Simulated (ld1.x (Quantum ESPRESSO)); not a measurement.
# Bi: PAW pseudisation with PBE, scalar-relativistic reference atom.

ld1.x (Quantum ESPRESSO) 7.5 was run on this input:

```
&input
   title='Bi', zed=83., rel=1, dft='PBE', iswitch=3,
   config='[Xe] 4f14 5d10 6s2 6p1',
   nld=3, rlderiv=2.15, eminld=-5.0, emaxld=5.0, deld=0.02
 /
 &inputp
   pseudotype=3, lpaw=.true., tm=.true., lloc=-1, rcloc=1.35,
   nlcc=.true., new_core_ps=.true., rcore=1.20,
   which_augfun='BESSEL', rmatch_augfun=1.00,
   file_pseudopw='Bi.UPF', file_wfcaegen='ae.wfc', file_wfcncgen='nc.wfc', file_beta='beta', file_chi='chi', file_wfcusgen='us.wfc'
 /
6
6S  1  0   2.00   0.00  1.45  1.85  0.0
6S  1  0   0.00   1.50  1.45  1.85  0.0
6P  2  1   1.00   0.00  1.85  1.95  0.0
6P  2  1   0.00   2.40  1.85  1.95  0.0
5D  3  2  10.00   0.00  1.35  1.75  0.0
5D  3  2   0.00  -2.55  1.35  1.75  0.0
 &test
   configts(1)='5d10 6s2 6p1'
 /
```

Command:

```bash
ld1.x < Bi.in > Bi.out
```

The program printed (shortened: banner, matrices, multipoles, cross overlaps and the repeated all-electron block are left out):

```
Program LD1 v.7.5
     --------------------------- All-electron run ----------------------------

     Bi
     scalar relativistic calculation

     atomic number is 83.00
     dft =PBE   lsd =0 sic =0 latt =0  beta=0.20 tr2=1.0E-14
     Exchange-correlation= PBE
                           (   1   4   3   4   0   0   0)
     mesh =1283 r(mesh) = 100.09897 a.u. xmin = -7.00 dx = 0.01250
     1 Ry =  13.60569312 eV, c = 137.03599908

     n l     nl                  e(Ry)          e(Ha)          e(eV)
     1 0     1S 1( 2.00)     -6666.8111     -3333.4055    -90706.5857
     2 0     2S 1( 2.00)     -1198.8867      -599.4433    -16311.6839
     2 1     2P 1( 6.00)     -1025.4615      -512.7308    -13952.1146
     3 0     3S 1( 2.00)      -290.3807      -145.1903     -3950.8306
     3 1     3P 1( 6.00)      -240.8487      -120.4243     -3276.9131
     4 0     4S 1( 2.00)       -67.6502       -33.8251      -920.4283
     4 1     4P 1( 6.00)       -51.4258       -25.7129      -699.6841
     3 2     3D 1(10.00)      -191.1800       -95.5900     -2601.1367
     5 0     5S 1( 2.00)       -12.8885        -6.4442      -175.3567
     5 1     5P 1( 6.00)        -8.3361        -4.1680      -113.4183
     4 2     4D 1(10.00)       -32.9038       -16.4519      -447.6788
     4 3     4F 1(14.00)       -12.5100        -6.2550      -170.2075
     5 2     5D 1(10.00)        -3.2731        -1.6366       -44.5333
     6 0     6S 1( 2.00)        -2.2568        -1.1284       -30.7052
     6 1     6P 1( 1.00)        -1.4107        -0.7054       -19.1942

     final scf error:  1.1E-15 reached in  21 iterations

     Etot =  -43059.849300 Ry,  -21529.924650 Ha, -585859.095501 eV

     Ekin =   48863.019663 Ry,   24431.509831 Ha,  664815.250594 eV
     Encl = -107553.805002 Ry,  -53776.902501 Ha,-1463344.065071 eV
     Eh   =   16419.069537 Ry,    8209.534769 Ha,  223392.821486 eV
     Exc  =    -788.133498 Ry,    -394.066749 Ha,  -10723.102511 eV

     normalization and overlap integrals

     s(1S/1S) =  1.000000  <r> =   0.0158  <r2> =    0.0003  r(max) =   0.0096
     s(2S/2S) =  1.000000  <r> =   0.0665  <r2> =    0.0052  r(max) =   0.0561
     s(2P/2P) =  1.000000  <r> =   0.0605  <r2> =    0.0045  r(max) =   0.0471
     s(3S/3S) =  1.000000  <r> =   0.1716  <r2> =    0.0337  r(max) =   0.1582
     s(3P/3P) =  1.000000  <r> =   0.1737  <r2> =    0.0350  r(max) =   0.1582
     s(4S/4S) =  1.000000  <r> =   0.3770  <r2> =    0.1603  r(max) =   0.3565
     s(4P/4P) =  1.000000  <r> =   0.4026  <r2> =    0.1841  r(max) =   0.3748
     s(3D/3D) =  1.000000  <r> =   0.1575  <r2> =    0.0290  r(max) =   0.1295
     s(5S/5S) =  1.000000  <r> =   0.8308  <r2> =    0.7729  r(max) =   0.7739
     s(5P/5P) =  1.000000  <r> =   0.9479  <r2> =    1.0123  r(max) =   0.8553
     s(4D/4D) =  1.000000  <r> =   0.4225  <r2> =    0.2059  r(max) =   0.3795
     s(4F/4F) =  1.000000  <r> =   0.4410  <r2> =    0.2321  r(max) =   0.3434
     s(5D/5D) =  1.000000  <r> =   1.2257  <r2> =    1.7335  r(max) =   1.0316
     s(6S/6S) =  1.000000  <r> =   2.0675  <r2> =    4.7929  r(max) =   1.8334
     s(6P/6P) =  1.000000  <r> =   2.6218  <r2> =    7.7404  r(max) =   2.2675

     ------------------------ End of All-electron run ------------------------

     --------------------- Generating PAW atomic setup --------------------

      Generating local potential from pseudized AE potential:
      Matching radius rcloc =   1.3500

      Local pseudo, rcloc= 1.358 Estimated cut-off energy=    13.23 Ry

      Computing core charge for nlcc:

       r > 1.21 : true rho core
      Core charge pseudized with two Bessel functions
      Integrated core pseudo-charge :  15.49
      Wfc-us  6S rcutus= 1.833  Estimated cut-off energy=    13.21 Ry
      Wfc-us  6S rcutus= 1.833  Estimated cut-off energy=    19.36 Ry
      Wfc-us  6P rcutus= 1.927  Estimated cut-off energy=    19.08 Ry
      Wfc-us  6P rcutus= 1.927  Estimated cut-off energy=    24.77 Ry
      Wfc-us  5D rcutus= 1.744  Estimated cut-off energy=    39.34 Ry
      Wfc-us  5D rcutus= 1.744  Estimated cut-off energy=    45.67 Ry

     Required augmentation: BESSEL   radius:    1.000000
     Suggested rho cutoff for augmentation:  98.07 Ry

     Estimated PAW energy = -904.389568 Ryd

     ------------------- End of pseudopotential generation -------------------

     Computing logarithmic derivative in   2.14348
     Computing logarithmic derivative in   2.14348
     Computing the partial wave expansion
     R is outside the sphere for l=    0 j= 0.00
     R is outside the sphere for l=    0 j= 0.00
     R is outside the sphere for l=    1 j= 0.00
     R is outside the sphere for l=    1 j= 0.00
     R is outside the sphere for l=    2 j= 0.00
     R is outside the sphere for l=    2 j= 0.00

     ---------------------- Testing the pseudopotential ----------------------

     Bi
     scalar relativistic calculation

     atomic number is 83.00   valence charge is 15.00
     dft = SLA  PW   PBX  PBC   lsd =0 sic =0 latt =0  beta=0.20 tr2=1.0E-14
     mesh =1283 r(mesh) = 100.09897 xmin = -7.00 dx = 0.01250

     n l     nl             e AE (Ry)        e PS (Ry)    De AE-PS (Ry)
     3 2     5D   1(10.00)       -3.27313       -3.27314        0.00001
     1 0     6S   1( 2.00)       -2.25679       -2.25680        0.00001
     2 1     6P   1( 1.00)       -1.41074       -1.41075        0.00000

     eps = 7.5E-16  iter =  4

     Etot =  -43059.849300 Ry,  -21529.924650 Ha, -585859.095501 eV
     Etotps =  -904.389578 Ry,    -452.194789 Ha,  -12304.847067 eV

     Ekin =     295.019011 Ry,     147.509506 Ha,    4013.938131 eV
     Encl =    -517.525705 Ry,    -258.762852 Ha,   -7041.295923 eV
     Ehrt =     106.250582 Ry,      53.125291 Ha,    1445.612815 eV
     Ecxc =    -788.133467 Ry,    -394.066733 Ha,  -10723.102089 eV
     (Ecc =     -34.739055 Ry,     -17.369528 Ha,    -472.648925 eV)

     ---------------------- End of pseudopotential test ----------------------
```

Note: ghost states, extra bound levels that the all-electron valence spectrum of the same l lacks: s at -228.4 eV, p at -84.1 eV. A true bound ghost makes a file unfit for plane-wave use.

Generation and configuration tests took about 2.6 s on one core of a shared server CPU.
